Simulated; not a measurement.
All-electron atom: P+ in [Ne] 3s1 3p2 4p1 (not the ground configuration). Method: scalar-relativistic Kohn-Sham, PBE, spin-unpolarised, spherical densities, point nucleus; computed with a radial shooting solver on a logarithmic mesh with Libxc functionals.

Local quantities along the radius. ELF = 1/(1 + alpha^2) is the electron localisation function; alpha = (tau - tau_W)/tau_unif compares the Pauli kinetic energy density with that of the uniform gas; r v_xc is r times the local exchange-correlation potential (hartree bohr); 4 pi r^2 rho is in e/bohr; -r V(r) is the screened charge that the Kohn-Sham potential presents (atomic units). tau is taken from the large components.

| r (bohr) | ELF | alpha | r v_xc | 4 pi r^2 rho | -r V(r) |
|---|---|---|---|---|---|
| 0.003334 | 1.000 | 0.009566 | -0.07680 | 0.2872 | 14.90 |
| 0.00382 | 1.000 | 0.009685 | -0.08249 | 0.3710 | 14.88 |
| 0.004377 | 1.000 | 0.009843 | -0.08901 | 0.4781 | 14.86 |
| 0.005014 | 1.000 | 0.01005 | -0.09644 | 0.6146 | 14.83 |
| 0.005745 | 1.000 | 0.01030 | -0.1049 | 0.7879 | 14.80 |
| 0.006581 | 1.000 | 0.01061 | -0.1144 | 1.007 | 14.76 |
| 0.00754 | 1.000 | 0.01100 | -0.1252 | 1.282 | 14.72 |
| 0.008639 | 1.000 | 0.01147 | -0.1373 | 1.625 | 14.68 |
| 0.009897 | 1.000 | 0.01205 | -0.1508 | 2.051 | 14.62 |
| 0.01134 | 1.000 | 0.01276 | -0.1659 | 2.574 | 14.56 |
| 0.01299 | 1.000 | 0.01363 | -0.1826 | 3.210 | 14.49 |
| 0.01488 | 1.000 | 0.01472 | -0.2011 | 3.975 | 14.42 |
| 0.01705 | 1.000 | 0.01607 | -0.2213 | 4.881 | 14.32 |
| 0.01954 | 1.000 | 0.01779 | -0.2434 | 5.938 | 14.22 |
| 0.02238 | 1.000 | 0.02000 | -0.2671 | 7.148 | 14.11 |
| 0.02564 | 0.999 | 0.02289 | -0.2925 | 8.498 | 13.97 |
| 0.02938 | 0.999 | 0.02672 | -0.3192 | 9.964 | 13.82 |
| 0.03366 | 0.999 | 0.03191 | -0.3470 | 11.50 | 13.65 |
| 0.03856 | 0.998 | 0.03912 | -0.3753 | 13.03 | 13.46 |
| 0.04418 | 0.998 | 0.04940 | -0.4035 | 14.47 | 13.25 |
| 0.05062 | 0.996 | 0.06450 | -0.4308 | 15.70 | 13.02 |
| 0.05799 | 0.992 | 0.08740 | -0.4560 | 16.59 | 12.76 |
| 0.06644 | 0.985 | 0.1233 | -0.4782 | 17.05 | 12.47 |
| 0.07612 | 0.968 | 0.1815 | -0.4960 | 16.98 | 12.16 |
| 0.0872 | 0.928 | 0.2783 | -0.5088 | 16.38 | 11.82 |
| 0.09991 | 0.837 | 0.4411 | -0.5161 | 15.31 | 11.46 |
| 0.1145 | 0.666 | 0.7082 | -0.5189 | 13.95 | 11.06 |
| 0.1311 | 0.450 | 1.106 | -0.5182 | 12.56 | 10.63 |
| 0.1502 | 0.288 | 1.571 | -0.5140 | 11.45 | 10.18 |
| 0.1721 | 0.222 | 1.873 | -0.5093 | 10.91 | 9.684 |
| 0.1972 | 0.239 | 1.783 | -0.5282 | 11.09 | 9.182 |
| 0.2259 | 0.341 | 1.392 | -0.5907 | 11.99 | 8.692 |
| 0.2609 | 0.520 | 0.9604 | -0.6745 | 13.44 | 8.162 |
| 0.2989 | 0.683 | 0.6810 | -0.7468 | 14.84 | 7.639 |
| 0.3425 | 0.788 | 0.5182 | -0.8058 | 15.78 | 7.104 |
| 0.3924 | 0.842 | 0.4327 | -0.8463 | 15.83 | 6.570 |
| 0.4496 | 0.863 | 0.3977 | -0.8645 | 14.81 | 6.053 |
| 0.515 | 0.859 | 0.4051 | -0.8571 | 12.79 | 5.563 |
| 0.5901 | 0.820 | 0.4683 | -0.8222 | 10.15 | 5.104 |
| 0.676 | 0.706 | 0.6450 | -0.7628 | 7.378 | 4.678 |
| 0.7745 | 0.451 | 1.103 | -0.6933 | 4.979 | 4.287 |
| 0.8874 | 0.179 | 2.141 | -0.6354 | 3.269 | 3.938 |
| 1.017 | 0.080 | 3.393 | -0.5721 | 2.317 | 3.600 |
| 1.165 | 0.094 | 3.097 | -0.5398 | 1.971 | 3.299 |
| 1.334 | 0.242 | 1.768 | -0.6486 | 1.957 | 3.147 |
| 1.529 | 0.510 | 0.9796 | -0.7269 | 1.989 | 2.979 |
| 1.752 | 0.660 | 0.7185 | -0.7620 | 1.878 | 2.791 |
| 2.007 | 0.657 | 0.7231 | -0.7462 | 1.577 | 2.584 |
| 2.299 | 0.516 | 0.9688 | -0.6842 | 1.160 | 2.365 |
| 2.634 | 0.240 | 1.778 | -0.6069 | 0.7535 | 2.161 |
| 3.018 | 0.055 | 4.159 | -0.5554 | 0.4557 | 2.003 |
| 3.457 | 0.015 | 8.046 | -0.4938 | 0.2957 | 1.848 |
| 3.961 | 0.018 | 7.392 | -0.4533 | 0.2464 | 1.721 |
| 4.538 | 0.065 | 3.807 | -0.5780 | 0.2516 | 1.767 |
| 5.199 | 0.176 | 2.163 | -0.6430 | 0.2522 | 1.764 |
| 5.957 | 0.245 | 1.756 | -0.6604 | 0.2170 | 1.729 |
| 6.824 | 0.217 | 1.897 | -0.5531 | 0.1513 | 1.587 |
| 7.819 | 0.139 | 2.493 | -0.4703 | 0.08490 | 1.484 |
| 8.958 | 0.063 | 3.859 | -0.4243 | 0.03814 | 1.429 |
| 10.26 | 0.020 | 7.090 | -0.3553 | 0.01334 | 1.357 |
| 11.76 | 0.004 | 15.80 | -0.2549 | 0.003499 | 1.255 |
| 13.47 | 0.001 | 43.52 | -0.1575 | 0.0006679 | 1.157 |

On this mesh the ELF has minima near r = 0.17, 1.0, 3.5 bohr, which separate the shells, and maxima near 0.45 (0.86), 1.8 (0.66), 6.0 (0.24).

Run time: the calculation behind this took 0.08 s of wall time on one thread of Intel Xeon Platinum 8488C. The host was shared with other jobs, which can slow a run.
